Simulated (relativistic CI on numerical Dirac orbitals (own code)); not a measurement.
# Level scheme of Ra LX

These numbers are calculated, not measured: Dirac-Coulomb-Breit CI, separate exchange-only KLI orbitals for each configuration, a model potential for QED, unscaled Slater integrals (own radial code, finite nucleus).

CI space (outside the closed core [Ar]): 3d10 4s, 3d10 4p, 3d10 4d, 3d10 4f, 3d10 5s, 3d10 5p, 3d10 5d, 3d10 5f, 3d10 5g, 3d10 6s, 3d9 4s2, 3d10 6p, 3d10 6d, 3d10 6f, 3d9 4s 4p, 3d10 7s, 3d9 4s 4d, 3d10 8s, 3d9 4s 4f, 3d9 4s 5s, 3d9 4s 5p, 3d9 4s 5d, 3d9 4s 5f. Double excitations out of closed p, d and f shells are left out; levels of such configurations are missing from the list, as are those of other unlisted configurations, and high levels can miss mixing partners.

The lowest level is 3d10 4s 2S_1/2, with 100 % of that term; Hund's rules for 3d10 4s give 2S with J = 1/2, in agreement.

```tsv
No.	Configuration	Term	J	E (eV)	%	Next component (%)	Lifetime (s)
1	3d10 4s	2S	1/2	0.00	100		
2	3d10 4p	2P°	1/2	134.61	100		1.31e-11
3	3d10 4p	2P°	3/2	388.85	100		5.11e-13
4	3d10 4d	2D	3/2	587.10	100		3.34e-13
5	3d10 4d	2D	5/2	640.00	100		1.54e-12
6	3d10 4f	2F°	5/2	848.58	100		1.87e-12
7	3d10 4f	2F°	7/2	863.92	100		2.86e-12
8	3d10 5s	2S	1/2	1605.08	100		3.66e-14
9	3d10 5p	2P°	1/2	1671.17	100		4.03e-14
10	3d10 5p	2P°	3/2	1791.97	100		7.99e-14
11	3d10 5d	2D	3/2	1887.42	100		6.53e-14
12	3d10 5d	2D	5/2	1913.32	100		5.19e-14
13	3d10 5f	2F°	5/2	2006.61	100		2.93e-14
14	3d10 5f	2F°	7/2	2015.25	100		2.90e-14
15	3d10 5g	2G	7/2	2065.73	100		1.61e-14
16	3d10 5g	2G	9/2	2069.49	100		1.63e-14
17	3d9 4s2	2D	5/2	2411.60	100		5.10e-11
18	3d10 6s	2S	1/2	2411.70	100		4.12e-14
19	3d10 6p	2P°	1/2	2448.66	100		4.38e-14
20	3d10 6p	2P°	3/2	2515.54	100		8.03e-14
21	3d9 4s 4p	4P°	5/2	2527.02	29	29 4D°	1.56e-10
22	3d9 4s 4p	2F°	7/2	2537.53	40	37 4F°	2.83e-11
23	3d9 4s 4p	2F°	5/2	2538.21	39	25 2D°	2.05e-11
24	3d9 4s 4p	2P°	3/2	2539.38	37	31 2D°	1.25e-11
25	3d9 4s2	2D	3/2	2564.04	100		2.19e-11
26	3d10 6d	2D	3/2	2568.71	100		6.43e-14
27	3d10 6d	2D	5/2	2583.35	100		5.31e-14
28	3d10 6f	2F°	5/2	2634.11	100		3.37e-14
29	3d10 6f	2F°	7/2	2639.24	100		3.39e-14
30	3d9 4s 4p	4F°	3/2	2679.86	64	16 2D°	3.05e-13
```

Energies count from the lowest computed level; ° marks odd parity; lifetimes are radiative, by E1, M1, E2, M2, E3 decay to levels of this space only.

The mean weight of the leading LS term, summed over parents, in these 30 levels is 90 %, and that of the leading jj configuration (from the same eigenvectors) 100 %.

At this charge energies of transitions that change n are usually good to better than 1 %, and those within a shell (Δn = 0) to a few per cent.

LS names give the leading component of a level, which can be under half, so a name can repeat, a term be missing and a line seem to break the LS rules.

Run time: the run behind this took 1.1 s of wall time on one thread of Arm Neoverse V2. The host was shared with other jobs.
